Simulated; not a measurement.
Nudged elastic band run: Cl₂F₄HMo

Input file:

```yaml
crystal:
  periodic: [false, false, false]
  atoms:
    - { symbol: Mo, position_ang: [-0.001277, -0.001277, -0.162602] }
    - { symbol: Cl, position_ang: [-0.005641, -0.005641, 2.139822] }
    - { symbol: F, position_ang: [1.849601, -0.001193, -0.159329] }
    - { symbol: F, position_ang: [-0.001193, 1.849601, -0.159329] }
    - { symbol: F, position_ang: [-1.852151, -0.001194, -0.165885] }
    - { symbol: F, position_ang: [-0.001194, -1.852151, -0.165885] }
    - { symbol: Cl, position_ang: [0.002893, 0.002893, -2.464808] }
    - { symbol: H, position_ang: [0.008961, 0.008961, 5.618017] }
magnetization:
  spin_polarized: true
  initial_magnetization: 1
basis:
  gaussian: { orbitals: def2-SVP }
hamiltonian:
  xc: pbe
neb:
  order_check: false
  images: 7
  f_tol: 0.05
  max_iterations: 38
  final_atoms:
    - { symbol: Mo, position_ang: [0.11859379, 2.523e-05, 0.00244222] }
    - { symbol: Cl, position_ang: [0.49684713, -0.00168655, 2.84314564] }
    - { symbol: F, position_ang: [1.9411954, -0.00166638, -0.47673813] }
    - { symbol: F, position_ang: [0.24423278, 1.78544717, 0.4038138] }
    - { symbol: F, position_ang: [-1.65885713, 0.00150346, 0.71333999] }
    - { symbol: F, position_ang: [0.24046643, -1.78609186, 0.40182641] }
    - { symbol: Cl, position_ang: [-0.57332772, 0.00216243, -2.13717688] }
    - { symbol: H, position_ang: [-0.80915168, 0.0003055, 2.72934794] }
  initial_path:
    images:
      - { positions_ang: [[-0.001277, -0.001277, -0.162602], [-0.005641, -0.005641, 2.139822], [1.849601, -0.001193, -0.159329], [-0.001193, 1.849601, -0.159329], [-1.852151, -0.001194, -0.165885], [-0.001194, -1.852151, -0.165885], [0.002893, 0.002893, -2.464808], [0.008961, 0.008961, 5.618017]] }
      - { positions_ang: [[-0.00097638, -0.00097638, -0.12195147], [-0.00416437, -0.00416437, 2.24486652], [1.82968212, -0.00091338, -0.11955549], [-0.00091338, 1.82968212, -0.11955549], [-1.83163187, -0.00091412, -0.12435494], [-0.00091412, -1.83163187, -0.12435494], [0.00207441, 0.00207441, -2.42610596], [0.00684259, 0.00684259, 5.27101277]] }
      - { positions_ang: [[-0.00067576, -0.00067576, -0.08130093], [-0.00268773, -0.00268773, 2.34991104], [1.80976324, -0.00063376, -0.07978199], [-0.00063376, 1.80976324, -0.07978199], [-1.81111275, -0.00063425, -0.08282488], [-0.00063425, -1.81111275, -0.08282488], [0.00125582, 0.00125582, -2.38740391], [0.00472418, 0.00472418, 4.92400853]] }
      - { positions_ang: [[-0.00037513, -0.00037513, -0.0406504], [-0.0012111, -0.0012111, 2.45495557], [1.78984436, -0.00035414, -0.04000848], [-0.00035414, 1.78984436, -0.04000848], [-1.79059362, -0.00035437, -0.04129481], [-0.00035437, -1.79059362, -0.04129481], [0.00043724, 0.00043724, -2.34870187], [0.00260578, 0.00260578, 4.5770043]] }
      - { positions_ang: [[-7.451e-05, -7.451e-05, 1.3e-07], [0.00026554, 0.00026554, 2.56000009], [1.76992547, -7.453e-05, -0.00023498], [-7.453e-05, 1.76992547, -0.00023498], [-1.7700745, -7.45e-05, 0.00023525], [-7.45e-05, -1.7700745, 0.00023525], [-0.00038135, -0.00038135, -2.30999982], [0.00048737, 0.00048737, 4.23000006]] }
      - { positions_ang: [[0.02959256, -4.958e-05, 0.00061066], [0.12441094, -0.00022248, 2.63078648], [1.81274295, -0.00047249, -0.11936077], [0.0610023, 1.7738059, 0.10077722], [-1.74227015, 0.00031999, 0.17851143], [0.06006074, -1.77407884, 0.10063304], [-0.14361794, 0.00025459, -2.26679409], [-0.20192239, 0.0004419, 3.85483703]] }
      - { positions_ang: [[0.05925964, -2.464e-05, 0.00122118], [0.24855633, -0.00071051, 2.70157286], [1.85556044, -0.00087045, -0.23848655], [0.12207913, 1.77768632, 0.20178941], [-1.71446581, 0.00071448, 0.35678762], [0.12019597, -1.77808318, 0.20103083], [-0.28685453, 0.00089054, -2.22358835], [-0.40433216, 0.00039644, 3.479674]] }
      - { positions_ang: [[0.08892672, 2.9e-07, 0.0018317], [0.37270173, -0.00119853, 2.77235925], [1.89837792, -0.00126841, -0.35761234], [0.18315595, 1.78156674, 0.30280161], [-1.68666147, 0.00110897, 0.5350638], [0.1803312, -1.78208752, 0.30142862], [-0.43009112, 0.00152648, -2.18038262], [-0.60674192, 0.00035097, 3.10451097]] }
      - { positions_ang: [[0.11859379, 2.523e-05, 0.00244222], [0.49684713, -0.00168655, 2.84314564], [1.9411954, -0.00166638, -0.47673813], [0.24423278, 1.78544717, 0.4038138], [-1.65885713, 0.00150346, 0.71333999], [0.24046643, -1.78609186, 0.40182641], [-0.57332772, 0.00216243, -2.13717688], [-0.80915168, 0.0003055, 2.72934794]] }
```

Launched with:

```bash
$ dft run input.yaml --threads 4 --pin off --max-ram 5120MiB --backend cpu --events-out ev --progress --plain --runs-dir out
```

Output, in part (warnings, iteration lines, the closing report on the highest movable image, with atoms numbered from 0):

```
NEB end point (image 0): max|allowed force component| = 4.159e-3 eV/Å (the criterion of neb.relax_end_points is 1.000e-2)
NEB end point (image 8): max|allowed force component| = 2.825e-2 eV/Å (the criterion of neb.relax_end_points is 1.000e-2)
NEB iter   1: max|band force component| = 1.582e1 eV/Å  barrier→ = 0.7671 eV  barrier← = 2.9649 eV  Δτ_max = 0.2000 Å  (2769 SCF iters)
NEB iter   2: max|band force component| = 5.018e0 eV/Å  barrier→ = 0.1902 eV  barrier← = 2.3880 eV  Δτ_max = 0.2000 Å  (386 SCF iters)
NEB iter   3: max|band force component| = 2.219e0 eV/Å  barrier→ = 0.1585 eV  barrier← = 2.3563 eV  Δτ_max = 0.1980 Å  (336 SCF iters)
NEB iter   4: max|band force component| = 1.088e0 eV/Å  barrier→ = 0.0651 eV  barrier← = 2.2628 eV  Δτ_max = 0.2000 Å  (339 SCF iters)
NEB iter   5: max|band force component| = 1.537e0 eV/Å  barrier→ = 0.0528 eV  barrier← = 2.2506 eV  Δτ_max = 0.1002 Å  (346 SCF iters)
NEB iter   6: max|band force component| = 1.213e0 eV/Å  barrier→ = 0.0432 eV  barrier← = 2.2410 eV  Δτ_max = 0.1000 Å  (335 SCF iters)
NEB iter   7: max|band force component| = 7.964e-1 eV/Å  barrier→ = 0.0279 eV  barrier← = 2.2257 eV  Δτ_max = 0.0999 Å  (327 SCF iters)
NEB iter   8: max|band force component| = 4.540e-1 eV/Å  barrier→ = 0.0171 eV  barrier← = 2.2149 eV  CI = image 2  Δτ_max = 0.1010 Å  (312 SCF iters)
NEB iter   9: max|band force component| = 4.442e-1 eV/Å  barrier→ = 0.0118 eV  barrier← = 2.2096 eV  CI = image 2  Δτ_max = 0.1009 Å  (309 SCF iters)
NEB iter  10: max|band force component| = 1.770e-1 eV/Å  barrier→ = 0.0070 eV  barrier← = 2.2048 eV  CI = image 2  Δτ_max = 0.1990 Å  (324 SCF iters)
NEB iter  11: max|band force component| = 7.437e-1 eV/Å  barrier→ = 0.0005 eV  barrier← = 2.1983 eV  CI = image 1  Δτ_max = 0.1015 Å  (328 SCF iters)
NEB iter  12: max|band force component| = 2.630e-1 eV/Å  barrier→ = 0.0004 eV  barrier← = 2.1982 eV  CI = image 1  Δτ_max = 0.2000 Å  (330 SCF iters)
NEB iter  13: max|band force component| = 3.291e-1 eV/Å  barrier→ = -0.0004 eV  barrier← = 2.1974 eV  CI = image 1  Δτ_max = 0.1002 Å  (318 SCF iters)
NEB iter  14: max|band force component| = 9.265e-1 eV/Å  barrier→ = -0.0008 eV  barrier← = 2.1969 eV  CI = image 1  Δτ_max = 0.0504 Å  (318 SCF iters)
NEB iter  15: max|band force component| = 1.694e-1 eV/Å  barrier→ = -0.0011 eV  barrier← = 2.1967 eV  CI = image 1  Δτ_max = 0.0992 Å  (307 SCF iters)
NEB iter  16: max|band force component| = 3.080e-1 eV/Å  barrier→ = -0.0007 eV  barrier← = 2.1971 eV  CI = image 1  Δτ_max = 0.0503 Å  (308 SCF iters)
NEB iter  17: max|band force component| = 1.073e-1 eV/Å  barrier→ = -0.0009 eV  barrier← = 2.1969 eV  CI = image 1  Δτ_max = 0.0702 Å  (297 SCF iters)
NEB iter  18: max|band force component| = 1.093e-1 eV/Å  barrier→ = -0.0009 eV  barrier← = 2.1969 eV  CI = image 1  Δτ_max = 0.0353 Å  (291 SCF iters)
NEB iter  19: max|band force component| = 3.724e-2 eV/Å  barrier→ = -0.0009 eV  barrier← = 2.1969 eV  CI = image 1  Δτ_max = 0.0000 Å  (1158 SCF iters)
Total energy: -37752.88266225 eV, -1387.3928480149 hartree
Atom 0 at    -0.047498    -0.052626    -0.128415 Å, force    -0.001479    -0.001532    -0.000168 eV/Å
Atom 1 at    -0.261542    -0.289995     2.151619 Å, force    -0.002507    -0.002784    -0.002591 eV/Å
Atom 2 at     1.795486    -0.060654     0.041966 Å, force    -0.000929     0.000896     0.000354 eV/Å
Atom 3 at    -0.055887     1.788561     0.060407 Å, force     0.000883    -0.000939     0.000309 eV/Å
Atom 4 at    -1.890631    -0.043278    -0.298520 Å, force     0.000595     0.000876    -0.000125 eV/Å
Atom 5 at    -0.037999    -1.893965    -0.317094 Å, force     0.000858     0.000597    -0.000206 eV/Å
Atom 6 at     0.162138     0.179793    -2.409201 Å, force     0.000751     0.000854    -0.000120 eV/Å
Atom 7 at     0.335930     0.372165     5.379239 Å, force     0.001828     0.002032     0.002548 eV/Å
Dipole moment:     0.001473     0.001615     0.009486 e Å
```

The run converged. The highest image is an end point: on this band no image between the ends rises above it. Between wells the path still climbs a hump at image 7, 0.01 eV above the well before it.

Final band (atoms are numbered from 1 in the order of the input):

```json
{"image": "0", "path coordinate (Å)": "0.00", "energy (eV)": "0.000", "Cl2–H8 (Å)": "3.48"}
{"image": "1", "path coordinate (Å)": "0.81", "energy (eV)": "-0.001", "Cl2–H8 (Å)": "3.35"}
{"image": "2", "path coordinate (Å)": "1.59", "energy (eV)": "-0.004", "Cl2–H8 (Å)": "3.17"}
{"image": "3", "path coordinate (Å)": "2.36", "energy (eV)": "-0.010", "Cl2–H8 (Å)": "2.50"}
{"image": "4", "path coordinate (Å)": "3.14", "energy (eV)": "-1.632", "Cl2–H8 (Å)": "1.44"}
{"image": "5", "path coordinate (Å)": "3.92", "energy (eV)": "-2.170", "Cl2–H8 (Å)": "1.30"}
{"image": "6", "path coordinate (Å)": "4.69", "energy (eV)": "-2.180", "Cl2–H8 (Å)": "1.30"}
{"image": "7", "path coordinate (Å)": "5.47", "energy (eV)": "-2.167", "Cl2–H8 (Å)": "1.30"}
{"image": "8", "path coordinate (Å)": "6.25", "energy (eV)": "-2.198", "Cl2–H8 (Å)": "1.31"}
```

The run took 13 min on 4 threads of Arm Neoverse V1 (shared host), peak memory 0.41 GiB.
